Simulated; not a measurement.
Reactions of CH5BSeSi (`[SeH][SiH]1BC1`).

Gas-phase electronic energies from the program, PBE0-D4/def2-TZVP geometries. CBS: MP2 limit from def2 TZ/QZ plus the TZ coupled-cluster correction, frozen cores. DFT in def2-TZVPP. For Ge, Se outer-core shells are correlated without core-valence functions, which leaves a few kJ/mol of doubt a bond. Scalar relativity is left out up to krypton. One conformer a species, not always the lowest. Close contacts that the SMILES don't draw, and that count in the energies: Al···F 2.14 Å in `FC[BH][AlH2]`; Se···Al 2.75 Å in `[AlH2][BH]C[SeH]`.

```csv
reaction,B2PLYP (kJ/mol),r2SCAN-D4 (kJ/mol),HF/CBS(def2) (kJ/mol)
`[SeH][SiH]1BC1` + `[F][Ge]([F])([F])[Cl]` → `F[SiH]1BC1` + `[F][Ge]([F])([Cl])[SeH]`,-51,-49,-52
`[SeH][SiH]1BC1` + `O=CC(O)[SiH3]` → `O=CC([SiH3])[SeH]` + `O[SiH]1BC1`,-52,-44,-50
`[SeH][SiH]1BC1` + `OCF` → `OC[SeH]` + `F[SiH]1BC1`,-50,-44,-51
`[SeH][SiH]1BC1` + `O[SiH2][SiH3]` → `O[SiH2][SiH2][SeH]` + `B1C[SiH2]1`,9,7,4
`[SeH][SiH]1BC1` + `FC[BH][AlH2]` → `[AlH2][BH]C[SeH]` + `F[SiH]1BC1`,-91,-88,-95
`[SeH][SiH]1BC1` + `C=CC=[Se]` → `C=CC(=[Se])[SeH]` + `B1C[SiH2]1`,87,84,101
```

Question: Give the CCSD(T)/CBS values in the same order. (Best estimate.)

Answer: the program gave: -51, -56, -51, 5, -100, 91 kJ/mol.

Largest T1 diagnostic: 0.018, for `C=CC=[Se]`.

Wall-clock times of runs on species here (5 to 11 atoms): PBE0-D4/def2-TZVPP single point (16 runs), 0.9 to 4.6 s each; PBE0-D4/def2-TZVP vibrational analysis (13 runs), 24 s to 3.8 min each. They ran on 2 to 4 threads of various AMD EPYC, Arm Neoverse and Intel Xeon processors (where recorded). Some hosts were shared, so the times are rough. The program was a development build.
